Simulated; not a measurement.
Po56+, 28 electrons, occupied as [Ar] 3d10. Method: scalar-relativistic Kohn-Sham, PBE, spin-polarised, spherical densities, finite nucleus; Fermi nuclear charge, rms radius 5.5628 fm; computed with a radial shooting solver on a logarithmic mesh with Libxc functionals. Some entries of the table are withheld. Estimate them.

orbital  occ.  eigenvalue (eV)  <r^2> (bohr^2)  <r> (bohr)
1s          2        -96517.52       0.0003355         (1)
2s          2        -20058.26        0.005050     0.06524
2p          6        -17599.34             (2)         (3)
3s          2              (4)             (5)      0.1653
3p          6        -6433.472         0.03207      0.1665
3d         10              (6)         0.02611      0.1499

Answer. 
(1) 1s <r> (bohr): 0.01554
(2) 2p <r^2> (bohr^2): 0.004329
(3) 2p <r> (bohr): 0.05949
(4) 3s eigenvalue (eV): -7141.068
(5) 3s <r^2> (bohr^2): 0.03121
(6) 3d eigenvalue (eV): -5766.748

Run time: the run behind this took 0.14 s of wall time on one thread (processor not recorded).
